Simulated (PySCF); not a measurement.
Several structures and their simulated spectra, in scrambled order.

A. SMILES FC1(F)CC[C@H]2C[C@@H]1C2
B. `C/N=C/C1=CCC1`
C. `C=CP(=O)(C=C)C=C`

Spectrum 1. 1H NMR (500 MHz, computed): δ 2.60 (m, 1H), 2.43 (m, 2H), 2.27 (m, 1H), 2.18 (m, 2H), 1.89 (m, 2H), 1.53 (m, 2H). 13C{1H} NMR (computed): δ 133.3 (C), 44.3 (CH), 34.4 (CH), 32.7 (CH2), 30.8 (CH2), 28.3 (CH2).

Spectrum 2. 1H NMR (500 MHz, computed): δ 6.79 (m, 3H), 6.46 (m, 3H), 6.35 (m, 3H). 13C{1H} NMR (computed): δ 140.7 (CH), 140.0 (CH2).

Spectrum 3. 1H NMR (500 MHz, computed): δ 8.03 (s, 1H), 6.54 (t, 1H), 3.79 (s, 3H), 2.76 (m, 2H), 2.52 (m, 2H). 13C{1H} NMR (computed): δ 159.1 (CH), 156.5 (C), 147.7 (CH), 52.0 (CH3), 30.4 (CH2), 29.4 (CH2).

Theoretical values (PySCF 2.14): GFN2-xTB structure, NMR shieldings at PBE0/pcSseg-1/GIAO. In vacuum, relativity neglected, single conformer, one averaged value for each set of equivalent atoms.

Referencing at the same level of theory: 1H (σref 31.72), 13C (σref 186.93) vs TMS. Splittings of carbon signals by F and P are missing where no couplings were computed. Where no couplings were computed, multiplicities follow the n + 1 count of equivalent neighbours, and m marks all less simple cases (inequivalent or close neighbours, rings, F or P nearby). Shifts are as computed. Against solution values, carbons near 30 ppm lie about +3 ppm off and those near 130 ppm about +5 ppm. Of 1211 compounds with measured shifts, 218 miss one by over three times the rms of a fit or turn the order of signals round; such compounds aren't used in these exercises.

Question: Match each spectrum to its structure.

Answer: 1–A, 2–C, 3–B.

- Spectrum 1 (A): 6 13C signals; δC 133.3 is a fully substituted sp3 carbon bonded to 2 F; δC 44.3 is an sp3 CH in a ring.
- Spectrum 2 (C): 2 13C signals; δC 140.7 is an alkene CH; δC 140.0 is a terminal =CH2 carbon.
- Spectrum 3 (B): 6 13C signals; δC 156.5 is a fully substituted alkene carbon; δC 147.7 is an alkene CH.

Run times: 3 timed runs behind this (PBE0/pcSseg-1 NMR shielding; inputs of 16 to 19 atoms) took 26 to 66 s of wall time each, on one thread of Arm Neoverse N1 or Intel Xeon at 2.7 GHz (where recorded). Some hosts were shared with other jobs.
